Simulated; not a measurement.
`F[SiH2][CH2][GeH3]` → `[CH3][GeH3]` + `F[SiH]`  (silylene formation by 1,1-elimination)

Calculated with an electronic-structure code (gas phase, PBE0-D4/def2-TZVP geometries, no zero-point term in ΔE). CCSD(T)/CBS is the MP2 limit (def2-TZVPP, def2-QZVPP) plus CCSD(T) − MP2 in def2-TZVPP, frozen cores. This one scheme is used for every species. DFT in def2-TZVPP. HSE06 is defined as in plane-wave codes. For Ge outer-core shells are correlated without core-valence functions, which leaves a few kJ/mol of doubt a bond. Scalar relativity is left out up to krypton. Each species was taken in one conformer, which may not be the lowest.

```tsv
level	ΔE (kcal/mol)
r2SCAN0-D4	56.3
CAM-B3LYP-D4	50.6
B2PLYP	48.8
HSE06	51.3
LC-ωPBE	54.2
MP2/def2-SVP	51.9
CCSD(T)/def2-TZVPP	50.1
MP2/CBS(def2)	56.1
```

(1) What does CCSD(T)/CBS give? (Estimate.)

Largest T1 diagnostic among the species: 0.015.

Answers

(1) The program gave: +51.6 kcal/mol. The listed levels differ from it by 4.7, -1.0, -2.8, -0.3, 2.6, 0.3, -1.5, 4.5 kcal/mol.

In def2-TZVPP, CCSD(T) changes the Hartree–Fock value by +2.0 kcal/mol (the triples alone add +0.7 kcal/mol) and MP2 changes it by +6.4 kcal/mol. From r2SCAN to r2SCAN0 (25 % exact exchange), in def2-TZVPP and without D4, ΔE moves by +1.1 kcal/mol.

CCSD(T)/CBS has its own doubt, a few kJ/mol and more with outer-core shells, so smaller differences from it don't rank the levels.

Wall times of runs on species here (3 to 11 atoms): PBE0-D4/def2-TZVPP single point (3 runs), 0.4 to 2.8 s each; r2SCAN0-D4/def2-TZVPP single point (3 runs), 1.3 to 4.3 s each; PBE0-D4/def2-TZVP relaxation (3 runs), 3 to 17 s each; PBE0-D4/def2-TZVP vibrational analysis (3 runs), 3.7 s to 2.2 min each. They ran on 2 to 4 threads (processor not recorded). The program was a development build.
